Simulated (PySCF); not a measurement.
CH3Se, quartet, geometry from GFN2-xTB of the parent state (a higher spin typed on purpose: this radical's ground state is a doublet, so the quartet is an excited state).

Input for PySCF:
```python
from pyscf import gto, scf, dft

mol = gto.M(
    atom='''
C    -1.512296    0.017959   -0.021218
Se    0.431305   -0.005122    0.006051
H    -1.859641   -0.610340   -0.838325
H    -1.849433    1.041660   -0.167659
H    -1.881503   -0.364932    0.927545
''',
    basis='cc-pvdz',
    charge=0,
    spin=3,
    verbose=4,
)

mf = dft.UKS(mol)
mf.xc = 'b3lyp'
mf.kernel()
mf.analyze()
```

### Question
Give the total energy at the level B3LYP/cc-pVDZ run with PySCF.

### Answer
-2441.256868 Ha

### Question
Give the HOMO energy at the level B3LYP/cc-pVDZ.

### Answer
-1.35 eV

### Question
Estimate the number of basis functions that B3LYP/cc-pVDZ returns for this input.

### Answer
56

### Question
Estimate the nuclear repulsion energy that B3LYP/cc-pVDZ returns for this input.

### Answer
86.6381 Eh

### Question
What is the computed dipole moment (B3LYP/cc-pVDZ)?

### Answer
0.17 D

These values belong to the state on which the SCF converged, which isn't shown to be the lowest.
